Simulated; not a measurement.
Task: The mean radii <r> (bohr) of the occupied orbitals of an atom or ion are listed with their occupations. Calculated with a radial shooting solver on a logarithmic mesh with Libxc functionals: Dirac Kohn-Sham, PBE, spin-unpolarised, spherical densities, point nucleus.

orbital  occ.      <r>
1s1/2       2  0.01236
2s1/2       2  0.05046
2p1/2       2  0.04045
2p3/2       4  0.05117
3s1/2       2   0.1242

Name the element and its charge. Open shells, if any, are shared by 2j + 1.

Result: Z = 98, californium, charge +86: Cf86+ in [Ne] 3s2. The 1s radius gives Z: for a bare nucleus <r> = (2 gamma + 1)/(2Z) with gamma = sqrt(1 - (Z/c)^2), 0.01223 bohr for Z = 98, and screening makes it slightly larger (0.01236 here). The occupations add up to 12, and the charge is Z minus that.

The run behind this took 0.05 s of wall time on one thread (processor not recorded).
